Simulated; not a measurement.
Species: U I. Configuration: [Rn] 5f3 6d1 7s2 (the NIST ground configuration).

All-electron calculation, Dirac Kohn-Sham, OLYP, spin-unpolarised, spherical densities, finite nucleus; open shells are shared between the two j in proportion to 2j + 1; Fermi nuclear charge, rms radius 5.8571 fm. Program: a radial shooting solver on a logarithmic mesh with Libxc functionals.

Energy parts (eV):
part                       energy
total                  -763929.58
kinetic                 934015.21
electron-nucleus      -1969898.18
Hartree                 285223.59
exchange-correlation    -13270.20

Orbitals (lengths in bohr, moments of r in powers of bohr):
1s1/2: occ. 2; eigenvalue (eV) -115635.6; <r> 0.01366; small-component weight 1.27e-01
2s1/2: occ. 2; eigenvalue (eV) -21608.05; <r> 0.05656; small-component weight 3.00e-02
2p1/2: occ. 2; eigenvalue (eV) -20859.54; <r> 0.04577; small-component weight 3.02e-02
2p3/2: occ. 4; eigenvalue (eV) -17033.88; <r> 0.05599; small-component weight 2.55e-02
3s1/2: occ. 2; eigenvalue (eV) -5456.691; <r> 0.1472; small-component weight 1.03e-02
3p1/2: occ. 2; eigenvalue (eV) -5111.312; <r> 0.1382; small-component weight 1.03e-02
3p3/2: occ. 4; eigenvalue (eV) -4229.650; <r> 0.1566; small-component weight 8.90e-03
3d3/2: occ. 4; eigenvalue (eV) -3674.668; <r> 0.1350; small-component weight 8.79e-03
3d5/2: occ. 6; eigenvalue (eV) -3495.501; <r> 0.1405; small-component weight 8.45e-03
4s1/2: occ. 2; eigenvalue (eV) -1390.598; <r> 0.3200; small-component weight 3.74e-03
4p1/2: occ. 2; eigenvalue (eV) -1234.033; <r> 0.3182; small-component weight 3.64e-03
4p3/2: occ. 4; eigenvalue (eV) -1003.932; <r> 0.3547; small-component weight 3.11e-03
4d3/2: occ. 4; eigenvalue (eV) -752.3446; <r> 0.3514; small-component weight 2.90e-03
4d5/2: occ. 6; eigenvalue (eV) -709.9502; <r> 0.3623; small-component weight 2.78e-03
4f5/2: occ. 6; eigenvalue (eV) -379.0018; <r> 0.3516; small-component weight 2.43e-03
4f7/2: occ. 8; eigenvalue (eV) -367.9408; <r> 0.3570; small-component weight 2.38e-03
5s1/2: occ. 2; eigenvalue (eV) -308.9444; <r> 0.6676; small-component weight 1.20e-03
5p1/2: occ. 2; eigenvalue (eV) -247.9714; <r> 0.6943; small-component weight 1.11e-03
5p3/2: occ. 4; eigenvalue (eV) -193.4529; <r> 0.7733; small-component weight 9.26e-04
5d3/2: occ. 4; eigenvalue (eV) -103.7303; <r> 0.8667; small-component weight 7.35e-04
5d5/2: occ. 6; eigenvalue (eV) -95.6272; <r> 0.8949; small-component weight 6.95e-04
6s1/2: occ. 2; eigenvalue (eV) -47.6143; <r> 1.473; small-component weight 2.92e-04
6p1/2: occ. 2; eigenvalue (eV) -29.9690; <r> 1.646; small-component weight 2.33e-04
6p3/2: occ. 4; eigenvalue (eV) -21.0296; <r> 1.884; small-component weight 1.78e-04
7s1/2: occ. 2; eigenvalue (eV) -3.9048; <r> 4.110; small-component weight 3.56e-05
5f5/2: occ. 1.28571; eigenvalue (eV) -3.8193; <r> 1.458; small-component weight 2.99e-04
5f7/2: occ. 1.71429; eigenvalue (eV) -2.9720; <r> 1.511; small-component weight 2.84e-04
6d3/2: occ. 0.4; eigenvalue (eV) -2.4004; <r> 3.148; small-component weight 6.54e-05
6d5/2: occ. 0.6; eigenvalue (eV) -1.8927; <r> 3.407; small-component weight 5.64e-05

The highest occupied level is 6d5/2 at -1.893 eV. For comparison, the ionisation energy in NIST's Atomic Spectra Database is 6.194 eV (measured). In exact Kohn-Sham theory the highest level is minus the ionisation energy, but local and semilocal functionals leave it too shallow, through self-interaction and a potential that decays too fast; potentials with the right tail come closer. Summed over all electrons, <r^2> = 105.8 bohr^2, which gives a Langevin (diamagnetic) susceptibility term of -83.8 x 10^-6 cm^3/mol. The electron density at the nucleus is 6.138e+06 e/bohr^3.

Beside tabulated values, note that spin-unpolarised runs miss the spin-polarisation part of the exchange energy of open shells.

Run time: the calculation behind this took 0.14 s (wall time) on one thread (processor not recorded).
